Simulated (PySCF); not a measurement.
# Rn⁴⁰⁺: ionisation energy

Rn⁴⁰⁺ [Kr] 4d10 (1S) → Rn⁴¹⁺ [Kr] 4d9 (2D), as a difference of total energies. Calculation: PySCF 2.14, in an uncontracted even-tempered set (18 s from 4.3 bohr⁻², ratio 2.5; 12 p from 5.6 bohr⁻², ratio 2.5; 9 d from 5.6 bohr⁻², ratio 2.5; 4 f from 29 bohr⁻², ratio 2.7; 3 g from 43 bohr⁻², ratio 2.7); the non-relativistic Hamiltonian (point nucleus). Correlated levels: outer shells: [Ar] 3d10 frozen; virtual orbitals above 40 to 60 times the deepest correlated orbital energy dropped. The calculations carry no spin-orbit coupling.

| method | ionisation energy (eV) |
| --- | --- |
| UHF | 2044.6 |
| LDA | 2044.8 |
| PBE | 2044.6 |
| PBE0 | 2045.2 |
| r2SCAN | 2045.6 |
| B97-3 | 2045.4 |
| r2SCAN0 | 2045.9 |
| MP2 (outer shells) | 2045.1 |
| SCS-MP2 (outer shells) | 2045.0 |

A first-order spin-orbit estimate (lowest level to lowest level, LS coupling) adds -13.363 eV.

All relativistic terms are absent from these numbers, so their closeness to the reference says little about the methods.

For comparison: 2033 ± 4 eV (theoretical estimate listed by NIST; NIST Atomic Spectra Database, ionization energies).
